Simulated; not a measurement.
Results of a calculation; reference values are marked as such.
The einsteinium ion Es3+, 96 electrons, occupied as [Rn] 5f10.

Code: a radial shooting solver on a logarithmic mesh with Libxc functionals. Model: scalar-relativistic Kohn-Sham, PBE, spin-polarised, spherical densities, finite nucleus; open shells are filled with parallel spins first (spin-orbit coupling, left out, can overturn this in heavy ions); Fermi nuclear charge, rms radius 5.85 fm (estimated from 0.836 A^(1/3) + 0.57 fm).

Energy parts (eV):
part                       energy
total                  -919552.73
kinetic                1117438.27
electron-nucleus      -2358212.00
Hartree                 335893.21
exchange-correlation    -14672.21

Orbitals (lengths in bohr, moments of r in powers of bohr):
orbital	occ.	eigenvalue (eV)	<r^4>	<r>
1s up	1	-139017.4	1.312e-07	0.01220
1s down	1	-139017.4	1.312e-07	0.01220
2s up	1	-26778.30	0.00001729	0.05115
2s down	1	-26778.28	0.00001729	0.05115
2p up	3	-21633.31	0.00001707	0.04873
2p down	3	-21633.29	0.00001707	0.04873
3s up	1	-6939.153	0.0006077	0.1322
3s down	1	-6938.588	0.0006077	0.1322
3p up	3	-5534.588	0.0007703	0.1382
3p down	3	-5533.986	0.0007702	0.1382
3d up	5	-4449.444	0.0006015	0.1262
3d down	5	-4448.969	0.0006014	0.1262
4s up	1	-1862.887	0.01183	0.2841
4s down	1	-1862.531	0.01183	0.2841
4p up	3	-1405.345	0.01709	0.3093
4p down	3	-1405.053	0.01709	0.3093
4d up	5	-992.0491	0.02104	0.3197
4d down	5	-991.7205	0.02102	0.3197
4f up	7	-571.5109	0.02164	0.3100
4f down	7	-570.9768	0.02160	0.3100
5s up	1	-449.6734	0.1947	0.5782
5s down	1	-447.9792	0.1937	0.5774
5p up	3	-303.6318	0.3291	0.6550
5p down	3	-301.4667	0.3273	0.6540
5d up	5	-162.9646	0.6334	0.7568
5d down	5	-160.4529	0.6322	0.7559
5f up	7	-34.9531	3.995	1.084
5f down	3	-32.5354	4.429	1.100
6s up	1	-87.8540	4.477	1.259
6s down	1	-85.6927	4.603	1.267
6p up	3	-52.9451	11.14	1.565
6p down	3	-51.4230	11.68	1.582

The highest occupied level is 5f down at -32.535 eV. The electron density at the nucleus is 1.256e+07 e/bohr^3 (large components only).

The run behind this needed 0.37 s of wall time on one thread (processor not recorded).
